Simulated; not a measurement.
Values are calculated unless marked as measured or tabulated.
All-electron atom: Bk in [Rn] 5f9 7s2.

Code: a radial shooting solver on a logarithmic mesh with Libxc functionals. Model: scalar-relativistic Kohn-Sham, PBE, spin-unpolarised, spherical densities, finite nucleus; Fermi nuclear charge, rms radius 5.82 fm (estimated from 0.836 A^(1/3) + 0.57 fm); hard spherical wall at 20 bohr.

Energy parts (eV):
part                       energy
total                  -872073.74
kinetic                1048749.96
electron-nucleus      -2228931.73
Hartree                 322253.03
exchange-correlation    -14144.99

Orbitals (lengths in bohr, moments of r in powers of bohr; r(max) is where P^2 peaks):
orbital  occ.  eigenvalue (eV)    <1/r>       <r^4>    r(max)
1s          2        -132058.2    135.3   1.471e-07  0.007360
2s          2        -25207.02    31.93  0.00001960   0.04444
2p          6        -20540.61    25.86  0.00001887   0.03857
3s          2        -6471.435    11.71   0.0006891    0.1262
3p          6        -5191.678    10.02   0.0008568    0.1303
3d         10        -4167.993    9.236   0.0006666    0.1068
4s          2        -1698.404    5.128     0.01354    0.2803
4p          6        -1281.112    4.448     0.01931    0.3021
4d         10        -891.5307    4.016     0.02388    0.3047
4f         14        -490.0996    3.677     0.02526    0.2619
5s          2        -384.7200    2.354      0.2280    0.5743
5p          6        -252.4028    2.013      0.3823    0.6408
5d         10        -121.4253    1.685      0.7540    0.7173
6s          2         -54.2735   0.9954       5.664     1.212
6p          6         -23.7569   0.7662       15.95     1.471
7s          2          -3.9301   0.3124       530.1     3.340
5f          9          -3.6020    1.093       11.01    0.8966
6d          0          -0.9069   0.3513       886.7     2.426
7p          0          -0.8960   0.1940        3578     5.105
6f          0           1.3246  0.08520       33150     13.07

The highest occupied level is 5f at -3.602 eV. The pressure on the wall is 3.59e-07 GPa.

Cost: the run behind this needed 0.22 s (wall time) on one thread (processor not recorded).
